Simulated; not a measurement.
Problem. All-electron atom: Md+ in [Rn] 5f13 7s1. Method: scalar-relativistic Kohn-Sham, LDA (Slater exchange, Perdew-Wang correlation), spin-polarised, spherical densities, finite nucleus; open shells are filled with parallel spins first (spin-orbit coupling, left out, can overturn this in heavy ions); Fermi nuclear charge, rms radius 5.89 fm (estimated from 0.836 A^(1/3) + 0.57 fm); computed with a radial shooting solver on a logarithmic mesh with Libxc functionals. Some entries of the table are withheld. Estimate them.

orbital  occ.  eigenvalue (Ry)  r(max) (bohr)
1s up       1        -10739.01       0.006782
1s down     1        -10739.01       0.006782
2s up       1        -2084.216        0.04157
2s down     1        -2084.215        0.04157
2p up       3        -1668.372        0.03660
2p down     3        -1668.371        0.03660
3s up       1        -541.6704         0.1185
3s down     1        -541.6598         0.1185
3p up       3        -428.6405         0.1237
3p down     3        -428.6293         0.1237
3d up       5        -344.2236         0.1016
3d down     5        -344.2144         0.1016
4s up       1        -145.3525         0.2628
4s down     1        -145.3444         0.2628
4p up       3        -108.5719         0.2856
4p down     3        -108.5643         0.2856
4d up       5        -76.42930         0.2880
4d down     5        -76.42093         0.2880
4f up       7        -44.10623         0.2456
4f down     7        -44.09492         0.2456
5s up       1        -33.88517         0.5329
5s down     1        -33.85335         0.5328
5p up       3        -22.00722         0.5980
5p down     3        -21.96846         0.5979
5d up       5        -10.93731         0.6661
5d down     5        -10.89385         0.6658
6s up       1         -5.09068            (1)
6s down     1         -5.05223            (2)
6p up       3         -2.40643            (3)
6p down     3         -2.37207            (4)
5f up       7         -0.94360         0.8050
5f down     6         -0.90035         0.8048
7s up       1         -0.75617          2.960
7s down     0         -0.69782          2.948

Solution. 
(1) 6s up r(max) (bohr): 1.117
(2) 6s down r(max) (bohr): 1.117
(3) 6p up r(max) (bohr): 1.372
(4) 6p down r(max) (bohr): 1.373

The calculation behind this needed 0.34 s (wall time) on one thread of Arm Neoverse V2. The host was shared, so the time is rough.
